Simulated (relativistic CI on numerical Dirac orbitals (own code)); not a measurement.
Energy levels of Lr14+

Calculated at this level of theory: Dirac-Coulomb-Breit CI, separate exchange-only KLI orbitals for each configuration, model QED, unscaled Slater integrals (own radial code, finite nucleus).

CI space (outside the closed core [Xe] 4f14 5d10): 5f⁸6s²6p, 5f¹⁰6s, 5f⁸6s²7s, 5f⁸6s²8s. The list is cut by size and lacks configurations that can hold low levels.

```
No.  Configuration  Term     J  E (eV)   %        jj configuration (%)
  1      5f⁸(7F)6p   ⁸D°  11/2  0.0000  26          5f7/2^2 6p1/2 (39)
  2      5f⁸(7F)6p   ⁶G°  13/2  1.0450  39          5f7/2^2 6p1/2 (45)
  3       5f⁸6s²6p   ⁶D°   7/2  1.0592  17          5f7/2^2 6p1/2 (50)
  4      5f⁸(7F)6p   ⁸F°   9/2  1.2554  29  5f5/2^5 5f7/2^3 6p1/2 (52)
  5      5f⁸(5D)6p   ⁴F°   9/2  1.9815  25          5f7/2^2 6p1/2 (55)
  6      5f⁸(7F)6p   ⁸G°   5/2  2.1332  27  5f5/2^5 5f7/2^3 6p1/2 (52)
  7      5f⁸(7F)6p   ⁸G°   3/2  2.2688  25          5f7/2^2 6p1/2 (33)
  8      5f⁸(7F)6p   ⁶G°  11/2  2.8149  20  5f5/2^5 5f7/2^3 6p1/2 (38)
  9      5f⁸(7F)6p   ⁸G°   1/2  2.8589  44  5f5/2^5 5f7/2^3 6p1/2 (42)
 10      5f⁸(5D)6p   ⁶F°   5/2  3.1737  16          5f7/2^2 6p1/2 (42)
 11      5f⁸(7F)6p   ⁸G°   7/2  3.2218  24  5f5/2^5 5f7/2^3 6p1/2 (51)
 12      5f⁸(7F)6p   ⁶F°   3/2  3.8188  21  5f5/2^5 5f7/2^3 6p1/2 (51)
 13      5f⁸(7F)6p   ⁶D°   1/2  4.0132  39  5f5/2^5 5f7/2^3 6p1/2 (37)
 14      5f⁸(7F)6p   ⁶D°   7/2  4.1089  22  5f5/2^4 5f7/2^4 6p1/2 (56)
 15      5f⁸(7F)6p   ⁸D°  11/2  4.1120  16  5f5/2^5 5f7/2^3 6p1/2 (49)
 16      5f⁸(3K)6p   ⁴L°  13/2  4.2175  13  5f5/2^5 5f7/2^3 6p1/2 (45)
 17       5f⁸6s²6p   ⁴H°   9/2  4.8499  12  5f5/2^5 5f7/2^3 6p1/2 (48)
 18       5f⁸6s²6p   ⁴I°  15/2  5.1808  14  5f5/2^5 5f7/2^3 6p1/2 (87)
 19      5f⁸(5L)6p   ⁶K°  19/2  5.2458  23  5f5/2^5 5f7/2^3 6p1/2 (73)
 20      5f⁸(5G)6p   ⁶H°   7/2  5.2524  14  5f5/2^5 5f7/2^3 6p1/2 (66)
 21      5f⁸(5L)6p   ⁴M°  21/2  5.3691  38  5f5/2^5 5f7/2^3 6p1/2 (80)
 22      5f⁸(5H)6p   ⁶I°  11/2  5.4551  14  5f5/2^5 5f7/2^3 6p1/2 (64)
 23      5f⁸(5L)6p   ⁶L°  17/2  5.5531  20  5f5/2^5 5f7/2^3 6p1/2 (67)
 24      5f⁸(7F)6p   ⁸F°   3/2  5.5650  18  5f5/2^4 5f7/2^4 6p1/2 (43)
 25      5f⁸(3I)6p   ⁴H°  13/2  5.5909  16  5f5/2^5 5f7/2^3 6p1/2 (69)
 26      5f⁸(5D)6p   ⁴F°   9/2  5.6746  21  5f5/2^5 5f7/2^3 6p1/2 (46)
 27      5f⁸(5G)6p   ⁶G°   9/2  5.8753  17  5f5/2^5 5f7/2^3 6p1/2 (64)
 28      5f⁸(5G)6p   ⁶H°   5/2  5.8877  29  5f5/2^5 5f7/2^3 6p1/2 (52)
 29      5f⁸(3G)6p   ⁴H°   7/2  5.9968  20  5f5/2^5 5f7/2^3 6p1/2 (63)
 30      5f⁸(5L)6p   ⁶M°  13/2  6.1114  13  5f5/2^5 5f7/2^3 6p1/2 (55)
 31      5f⁸(5G)6p   ⁶H°   5/2  6.3158  15  5f5/2^4 5f7/2^4 6p1/2 (45)
 32      5f⁸(3H)6p   ⁴H°  11/2  6.4519  12  5f5/2^5 5f7/2^3 6p1/2 (52)
 33      5f⁸(5H)6p   ⁴I°  15/2  6.5310  25  5f5/2^5 5f7/2^3 6p1/2 (64)
 34      5f⁸(5D)6p   ⁶D°   5/2  6.6614  25  5f5/2^5 5f7/2^3 6p1/2 (51)
 35      5f⁸(5F)6p   ⁶F°   7/2  6.6766  21  5f5/2^5 5f7/2^3 6p1/2 (53)
 36      5f⁸(5F)6p   ⁴G°  11/2  6.7279  15  5f5/2^5 5f7/2^3 6p1/2 (82)
 37      5f⁸(5L)6p   ⁴L°  19/2  6.7653  27  5f5/2^5 5f7/2^3 6p1/2 (69)
 38      5f⁸(7F)6p   ⁶F°   9/2  6.8036  15  5f5/2^5 5f7/2^3 6p1/2 (59)
 39       5f⁸6s²6p   ⁴K°  15/2  6.8425  15  5f5/2^4 5f7/2^4 6p1/2 (51)
 40      5f⁸(5I)6p   ⁴K°  17/2  6.8793  26  5f5/2^5 5f7/2^3 6p1/2 (69)
 41       5f⁸6s²6p   ⁴H°  13/2  6.9459  20  5f5/2^5 5f7/2^3 6p1/2 (51)
 42       5f⁸6s²6p   ⁴G°   5/2  6.9710  20  5f5/2^5 5f7/2^3 6p1/2 (56)
 43      5f⁸(5P)6p   ⁶D°   3/2  6.9926  25  5f5/2^5 5f7/2^3 6p1/2 (68)
 44      5f⁸(1S)6p   ²P°   1/2  7.1026  40  5f5/2^4 5f7/2^4 6p1/2 (35)
 45       5f⁸6s²6p   ⁴H°  11/2  7.1128  18  5f5/2^5 5f7/2^3 6p1/2 (68)
```

Energies count from the lowest computed level; ° marks odd parity. Percentages are summed over parent terms; the parents shown are those of the largest component, closed shells are left out there. Filled j subshells are mostly left out of the jj labels.

The mean weight of the leading LS term, summed over parents, in these 45 levels is 22 %, and that of the leading jj configuration (from the same eigenvectors) 55 %, so jj coupling describes them better and the LS labels are nominal.

At this charge energies of transitions that change n are usually good to better than 1 %, and those within a shell (Δn = 0) to a few per cent. Terms inside the open d or f shell come out 10 to 20 % too wide with unscaled integrals. Levels and lines within the n = 5 or 6 shells can be off by up to 10 % or somewhat more, and those that change n by about 2 %, since core polarisation is missing.

LS names give the leading component of a level, which can be under half, so a name can repeat, a term be missing and a line seem to break the LS rules.

Run time: the calculation behind this took 3.6 s of wall time on one thread (processor not recorded).
